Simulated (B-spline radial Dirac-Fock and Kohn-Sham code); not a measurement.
**Kohn-Sham estimates against Dirac-Fock for the levels of Mt**

System: atomic meitnerium, [Rn] 5f14 6d7 7s2 (predicted ground configuration).

The density-functional columns are spherical, spin-unpolarised Dirac-Kohn-Sham results without Breit or QED terms: −ε is minus the orbital energy of the initial state and ΔSCF the difference of two total energies. The reference in the last column comes from relaxed Dirac-Fock hole states (ΔSCF) with Breit and QED corrections and a finite nucleus. All numbers are from a radial finite-basis atomic code, in eV; a selection of levels is shown. For the 1s level of heavy atoms much of the gap between ΔSCF and the reference is the Breit and QED part, -1365.3 eV here; for other levels the error of the functional can be larger.

```
level    LDA −ε    PBE −ε  PBE ΔSCF   PBE0 −ε  Dirac-Fock
    K  177656.1  177781.8  178838.4  178038.0    177312.5
   L1   35612.9   35636.5   35842.4   35745.4     35782.2
   L2   34669.3   34682.8   34964.8   34767.8     34716.7
   L3   25383.5   25386.8   25572.7   25470.2     25541.0
   M1    9460.6    9467.0    9527.1    9523.2      9596.9
   M2    8999.2    9002.5    9069.4    9051.2      9098.6
   M3    6768.8    6769.5    6821.0    6813.6      6879.4
   M4    6038.8    6038.7    6102.4    6076.0      6122.3
   M5    5644.1    5644.0    5703.2    5681.0      5733.4
   N1    2652.4    2655.1    2679.6    2685.3      2736.4
   N2    2428.4    2429.6    2454.7    2456.7      2497.7
   N3    1799.9    1800.8    1821.6    1824.9      1868.1
   N4    1448.4    1448.5    1470.1    1468.3      1499.7
   N5    1343.9    1343.9    1364.5    1363.1      1394.9
   N6     881.2     880.8     903.5     894.5       909.7
   N7     850.8     850.4     872.6     864.0       880.0
   O1     664.1     664.0     675.7     677.5       700.1
   O2     565.5     565.0     576.5     576.7       594.6
   O3     389.0     389.4     399.5     400.8       421.5
   O5     219.4     219.6     228.9     227.9       241.3
   O6     52.14     52.03     60.16     56.07       58.70
   O7     47.22     47.12     55.10     51.09       53.87
   P1     111.4     111.1     117.7     116.1       123.6
   P2     77.64     77.18     83.55     81.09       85.76
   P3     44.02     43.75     49.37     46.94       51.50
 P4,5      6.24      6.00     10.53      6.58        8.93
   Q1      8.35      8.13     11.86      9.06        9.82
```

Question: Order the estimates of the K (1s) level by their distance from the Dirac-Fock value, nearest first.
A. LDA −ε
B. PBE0 −ε
C. PBE −ε
D. PBE ΔSCF

Answer: A (343.6 eV), C (469.3 eV), B (725.5 eV), D (1525.8 eV).

An eigenvalue near the reference for a deep level is a cancellation of errors: it lacks relaxation, carries self-interaction and omits Breit and QED terms.

Values without a named source are computed, but for edge energies of neutral atoms, which are taken from tables.
